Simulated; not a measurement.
Results of a calculation; reference values are marked as such.
Lv, 116 electrons, occupied as [Rn] 5f14 6d9.5 7s2 7p4.5 (fractional occupations, a model configuration). Code: a radial shooting solver on a logarithmic mesh with Libxc functionals. Model: scalar-relativistic Kohn-Sham, r2SCAN, spin-polarised, spherical densities, finite nucleus; open shells are filled with parallel spins first (spin-orbit coupling, left out, can overturn this in heavy ions); meta-GGA in the generalised Kohn-Sham scheme; Fermi nuclear charge, rms radius 6.12 fm (estimated from 0.836 A^(1/3) + 0.57 fm).

Normalised radial functions P(r) = r R(r), r in bohr:

r,6p down,7p down
0.002498,0.0296,0.0094
0.00344,0.0465,0.0147
0.004738,0.0717,0.0226
0.006524,0.1076,0.0340
0.008913,0.1535,0.0485
0.01227,0.2072,0.0654
0.0169,0.2522,0.0796
0.02328,0.2562,0.0808
0.03206,0.1744,0.0549
0.04415,-0.0183,-0.0060
0.0608,-0.2578,-0.0815
0.08306,-0.3461,-0.1090
0.1144,-0.0895,-0.0272
0.1575,0.3651,0.1160
0.2169,0.4062,0.1254
0.2987,-0.2307,-0.0788
0.4114,-0.6782,-0.2077
0.562,-0.0798,0.0067
0.774,0.9284,0.2984
1.066,1.1589,0.1988
1.468,0.6689,-0.2416
2.021,0.2058,-0.5966
2.784,0.0323,-0.6361
3.803,0.0024,-0.4539
5.237,0.0001,-0.2228
7.212,0.0000,-0.0711
9.932,0.0000,-0.0134

6p down: eigenvalue -98.336 eV, 4 radial nodes at r = 0.0431, 0.122, 0.271, 0.576 bohr, <r> = 1.05 bohr, 90 % of the charge inside 1.49 bohr. 7p down: eigenvalue -5.126 eV, 5 radial nodes at r = 0.0430, 0.122, 0.269, 0.559, 1.25 bohr, <r> = 3.00 bohr, 90 % of the charge inside 4.49 bohr.

Cost: the calculation behind this took 0.46 s (wall time) on one thread (processor not recorded).
